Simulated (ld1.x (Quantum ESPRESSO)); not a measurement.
Logarithmic derivatives: manganese, PAW

| Item | Value |
| --- | --- |
| Element | manganese (Mn) |
| Generator | ld1.x (Quantum ESPRESSO) 7.5 |
| Type | PAW |
| Functional | LDA (PZ) |
| Relativity | scalar-relativistic |
| Frozen core | [Ne] 3s2 |
| Valence charge | 13 |
| Reference configuration | 3p6 3d5 4s2 4p0 |
| Partial waves | 4s (bound): rcut 2.10, rcutus 2.70 bohr; 4s channel at 0.6 Ry: rcut 2.10, rcutus 2.70 bohr; 3p (bound): rcut 1.45, rcutus 1.75 bohr; 4p (bound, empty): rcut 1.45, rcutus 1.75 bohr; 3d (bound): rcut 1.55, rcutus 2.15 bohr; 3d channel at 3.2 Ry: rcut 1.55, rcutus 2.15 bohr |
| Local potential | all-electron potential smoothed inside 1.35 bohr (lloc = -1) |
| Core correction | a·sin(br)/r model core, default radius (ld1.x builds one for every PAW set, though the input has nlcc=.false.) |
| Augmentation charge | PSQ, inside the norm-conserving radii |

The phase is arctan(r·u′/u) with u = r·R(r), unwrapped; energies in Ry, scanned from -6 to 5 Ry. A pole is an energy at which the radial function vanishes at the test radius. The pseudo phase is shifted by a multiple of π to meet the all-electron one at the reference energy, and phase errors are pseudo minus all-electron; the curves can meet again beyond the range given. Levels narrower than the energy grid can be missing from the lists of poles. Where the grid stepped over a known ghost or core level, its pole and its step of π were put in at the level’s energy.

Question: For each channel, where are the poles, and over which energies does the pseudopotential scatter like the atom?

Answer:

| channel | radius (bohr) | reference energy (Ry) | poles, all-electron | poles, pseudo | unbroken range about the reference energy with phases within 0.05 rad | phase error 1 Ry above the reference energy (rad) |
| --- | --- | --- | --- | --- | --- | --- |
| s | 2.97 | -0.39 | 0.82 | -5.31, 0.82 | -5.3 to 3.3 | -0.000 |
| p | 2.97 | -0.11 | -4.00, 1.64 | -4.00, 1.26, 3.65 | below 1.0 | -0.042 |
| d | 2.97 | -0.52 | -0.43, 3.10 | -0.43, 3.10 | the whole range | -0.001 |

Note: ghost state, extra bound levels that the all-electron valence spectrum of the same l lacks: s at -72.3 eV (p not tested). A true bound ghost makes a file unfit for plane-wave use. Its overlap operator is not positive definite in a basis up to 400 Ry (lowest eigenvalue p -0.74), so the file is unfit for use: the generalised eigenproblem breaks down once the basis is large enough, and its test numbers describe a broken file.

Phases in the s channel:

```
E (Ry)  all-electron  pseudo
 -6.00         1.425   4.565
 -5.48         1.417   4.555
 -4.96         1.407   1.409
 -4.44         1.396   1.396
 -3.92         1.382   1.382
 -3.40         1.364   1.364
 -2.88         1.339   1.339
 -2.36         1.303   1.303
 -1.84         1.244   1.244
 -1.32         1.121   1.121
 -0.80         0.717   0.717
 -0.28        -0.823  -0.823
  0.24        -1.398  -1.398
  0.76        -1.559  -1.559
  1.28        -1.649  -1.649
  1.80        -1.728  -1.728
  2.32        -1.830  -1.831
  2.84        -2.030  -2.038
  3.36        -2.717  -2.789
  3.88        -4.016  -4.082
  4.40        -4.404  -4.436
  4.92        -4.539  -4.563
```

The calculation behind this took 1.1 s (wall time) on one thread (processor not recorded).
